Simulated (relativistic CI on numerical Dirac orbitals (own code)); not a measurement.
# Calculated levels, Cf LXXXIX

Method of calculation: Dirac-Coulomb-Breit CI, KLI orbitals optimised for each configuration, QED by a radiative potential, unscaled Slater integrals (own radial code, finite nucleus).

CI space (outside the closed core 1s2): 2s2 2p6, 2s2 2p5 3s, 2s2 2p5 3p, 2s2 2p5 3d, 2s 2p6 3s, 2s 2p6 3p, 2s 2p6 3d, 2s2 2p5 4s, 2s2 2p5 4p, 2s2 2p5 4d, 2s2 2p5 4f, 2s2 2p4 3s2, 2s2 2p4 3s 3p, 2s2 2p5 5s, 2s2 2p4 3s 3d, 2s2 2p5 5p, 2s2 2p4 3p2, 2s2 2p5 5d, 2s2 2p5 5f, 2s2 2p5 5g, 2s2 2p4 3p 3d, 2s 2p6 4s, 2s 2p5 3s2, 2s2 2p4 3d2, 2s 2p6 4p, 2s 2p6 4d, 2s 2p6 4f, 2s 2p5 3s 3p, 2s 2p5 3s 3d, 2s 2p5 3p2, 2s 2p5 3p 3d, 2s 2p6 5s, 2s 2p6 5p, 2s 2p6 5d, 2s 2p6 5f, 2s 2p6 5g. Levels of other configurations are missing.

```csv
No.,Configuration,Term,J,E (10³ cm⁻¹),%,Next component (%),Lifetime (s),jj configuration (%)
41,2s2 2p5 4d,3D°,2,177402,54,19 1D°,2.61e-15,2p3/2^3 4d3/2 (100)
42,2s2 2p5 4d,3F°,4,178440,100,,2.28e-15,2p3/2^3 4d5/2 (100)
43,2s2 2p5 4d,1D°,2,178467,46,40 3P°,2.36e-15,2p3/2^3 4d5/2 (97)
44,2s2 2p5 4d,3D°,3,178518,71,27 1F°,2.29e-15,2p3/2^3 4d5/2 (100)
45,2s2 2p5 4d,1P°,1,178636,62,25 3P°,2.34e-16,2p3/2^3 4d5/2 (99)
46,2s2 2p5 3d,3P°,2,178753,46,34 3D°,7.60e-14,2p1/2 2p3/2^4 3d5/2 (96)
47,2s2 2p5 3d,3F°,3,178770,44,33 1F°,3.97e-13,2p1/2 2p3/2^4 3d5/2 (100)
48,2s2 2p5 4f,3D,1,178803,100,,1.14e-15,2p3/2^3 4f5/2 (100)
49,2s2 2p5 4f,3G,4,178812,53,44 1G,1.07e-15,2p3/2^3 4f5/2 (100)
50,2s2 2p5 4f,3F,2,178836,49,43 3D,1.10e-15,2p3/2^3 4f5/2 (100)
51,2s2 2p5 4f,3F,3,178854,50,23 1F,1.08e-15,2p3/2^3 4f5/2 (100)
52,2s2 2p5 4f,3G,5,179304,100,,1.13e-15,2p3/2^3 4f7/2 (100)
53,2s2 2p5 4f,1D,2,179324,59,35 3D,1.11e-15,2p3/2^3 4f7/2 (100)
54,2s2 2p5 4f,1F,3,179333,43,41 3D,1.15e-15,2p3/2^3 4f7/2 (100)
55,2s2 2p5 4f,3F,4,179348,72,23 1G,1.13e-15,2p3/2^3 4f7/2 (100)
56,2s 2p6 3p,3P°,2,180512,99,,2.36e-15,2s 3p3/2 (99)
57,2s 2p6 3p,1P°,1,180589,67,33 3P°,6.68e-16,2s 3p3/2 (100)
58,2s 2p6 3d,3D,1,182419,100,,2.10e-15,2s 3d3/2 (100)
59,2s 2p6 3d,3D,2,182445,63,36 1D,2.03e-15,2s 3d3/2 (100)
60,2s 2p6 3d,3D,3,184933,100,,2.42e-15,2s 3d5/2 (100)
61,2s 2p6 3d,1D,2,185094,63,36 3D,1.99e-15,2s 3d5/2 (100)
62,2s2 2p5 5s,3P°,2,194709,100,,4.18e-15,2p3/2^3 5s (100)
63,2s2 2p5 5s,1P°,1,194725,67,33 3P°,2.85e-15,2p3/2^3 5s (100)
64,2s2 2p5 5p,3D,2,195096,50,33 1D,3.47e-15,2p3/2^3 5p1/2 (100)
65,2s2 2p5 5p,3P,1,195098,50,30 3S,3.47e-15,2p3/2^3 5p1/2 (100)
66,2s2 2p5 5p,3D,3,197597,100,,8.23e-15,2p3/2^3 5p3/2 (100)
67,2s2 2p5 5p,1P,1,197600,56,37 3S,8.06e-15,2p3/2^3 5p3/2 (100)
68,2s2 2p5 5p,3P,2,197627,67,33 1D,8.16e-15,2p3/2^3 5p3/2 (100)
69,2s2 2p5 5p,1S,0,197732,66,34 3P,8.12e-15,2p3/2^3 5p3/2 (100)
70,2s2 2p5 5d,3P°,0,197941,100,,3.36e-15,2p3/2^3 5d3/2 (100)
71,2s2 2p5 5d,3F°,3,197951,53,40 1F°,3.36e-15,2p3/2^3 5d3/2 (100)
72,2s2 2p5 5d,3P°,1,197958,58,38 3D°,2.54e-15,2p3/2^3 5d3/2 (100)
73,2s2 2p5 5d,3D°,2,197973,54,19 1D°,3.36e-15,2p3/2^3 5d3/2 (100)
74,2s2 2p5 5d,3F°,4,198510,100,,3.14e-15,2p3/2^3 5d5/2 (100)
75,2s2 2p5 5d,1D°,2,198527,47,42 3P°,3.11e-15,2p3/2^3 5d5/2 (100)
76,2s2 2p5 5d,3D°,3,198547,71,27 1F°,3.12e-15,2p3/2^3 5d5/2 (100)
77,2s2 2p5 5d,1P°,1,198598,62,26 3P°,5.52e-16,2p3/2^3 5d5/2 (100)
78,2s2 2p5 5f,3G,4,198695,53,43 1G,2.04e-15,2p3/2^3 5f5/2 (100)
79,2s2 2p5 5f,3D,1,198698,100,,1.99e-15,2p3/2^3 5f5/2 (100)
80,2s2 2p5 5f,3F,2,198711,50,42 3D,2.00e-15,2p3/2^3 5f5/2 (100)
81,2s2 2p5 5f,3F,3,198715,50,23 1F,2.03e-15,2p3/2^3 5f5/2 (100)
82,2s2 2p5 5f,3G,5,198948,100,,2.16e-15,2p3/2^3 5f7/2 (100)
83,2s2 2p5 5f,1D,2,198964,59,35 3D,2.01e-15,2p3/2^3 5f7/2 (100)
84,2s2 2p5 5f,1F,3,198965,43,41 3D,2.14e-15,2p3/2^3 5f7/2 (100)
85,2s2 2p5 5f,3F,4,198970,72,23 1G,2.16e-15,2p3/2^3 5f7/2 (100)
86,2s2 2p5 5g,3H°,5,198976,53,45 1H°,3.58e-15,2p3/2^3 5g7/2 (100)
87,2s2 2p5 5g,3F°,2,198980,100,,3.58e-15,2p3/2^3 5g7/2 (100)
88,2s2 2p5 5g,3G°,3,198987,55,34 3F°,3.58e-15,2p3/2^3 5g7/2 (100)
89,2s2 2p5 5g,3G°,4,198988,47,26 1G°,3.58e-15,2p3/2^3 5g7/2 (100)
90,2s2 2p5 5g,3H°,6,199127,100,,3.66e-15,2p3/2^3 5g9/2 (100)
91,2s2 2p5 5g,1F°,3,199130,56,41 3F°,3.67e-15,2p3/2^3 5g9/2 (100)
92,2s2 2p5 5g,1G°,4,199136,41,40 3F°,3.67e-15,2p3/2^3 5g9/2 (100)
93,2s2 2p5 5g,3G°,5,199138,71,22 1H°,3.66e-15,2p3/2^3 5g9/2 (100)
94,2s2 2p5 4s,3P°,0,214218,100,,3.25e-15,2p1/2 2p3/2^4 4s (100)
95,2s2 2p5 4s,3P°,1,214222,67,33 1P°,2.64e-15,2p1/2 2p3/2^4 4s (100)
96,2s2 2p5 4p,3D,1,214960,74,22 1P,2.70e-15,2p1/2 2p3/2^4 4p1/2 (100)
97,2s2 2p5 4p,3P,0,215191,66,34 1S,2.77e-15,2p1/2 2p3/2^4 4p1/2 (100)
98,2s2 2p5 4p,3P,1,219981,47,28 3S,5.90e-15,2p1/2 2p3/2^4 4p3/2 (94)
99,2s2 2p5 4p,3D,2,220002,50,33 1D,7.05e-15,2p1/2 2p3/2^4 4p3/2 (100)
100,2s 2p6 4s,3S,1,220445,94,3 2s2 2p5 4p 3P,1.48e-15,2s 4s (94)
101,2s 2p6 4s,1S,0,220576,100,,1.43e-15,2s 4s (100)
102,2s2 2p5 4d,3F°,2,220718,75,20 1D°,2.58e-15,2p1/2 2p3/2^4 4d3/2 (100)
103,2s2 2p5 4d,3D°,1,220787,48,32 1P°,3.11e-16,2p1/2 2p3/2^4 4d3/2 (96)
104,2s 2p6 4p,3P°,0,221213,100,,1.31e-15,2s 4p1/2 (100)
105,2s 2p6 4p,3P°,1,221221,64,32 1P°,1.01e-15,2s 4p1/2 (96)
106,2s2 2p5 4d,3P°,2,221838,48,36 3D°,2.27e-15,2p1/2 2p3/2^4 4d5/2 (100)
107,2s2 2p5 4d,3F°,3,221845,44,33 1F°,2.28e-15,2p1/2 2p3/2^4 4d5/2 (100)
108,2s2 2p5 4f,3G,3,222209,73,19 1F,1.07e-15,2p1/2 2p3/2^4 4f5/2 (100)
109,2s2 2p5 4f,3F,2,222218,44,33 1D,1.04e-15,2p1/2 2p3/2^4 4f5/2 (100)
110,2s2 2p5 4f,3G,4,222705,42,33 1G,1.13e-15,2p1/2 2p3/2^4 4f7/2 (100)
```

Energies count from the lowest computed level; ° marks odd parity; lifetimes are radiative, by E1, M1, E2, M2 decay to levels of this space only. Filled j subshells are mostly left out of the jj labels.

The mean weight of the leading LS term, summed over parents, in these 70 levels is 68 %, and that of the leading jj configuration (from the same eigenvectors) 100 %, so jj coupling describes them better and the LS labels are nominal.

At this charge energies of transitions that change n are usually good to better than 1 %, and those within a shell (Δn = 0) to a few per cent.

LS names give the leading component of a level, which can be under half, so a name can repeat, a term be missing and a line seem to break the LS rules.

The run behind this took 2.5 s (wall time) on one thread (processor not recorded).
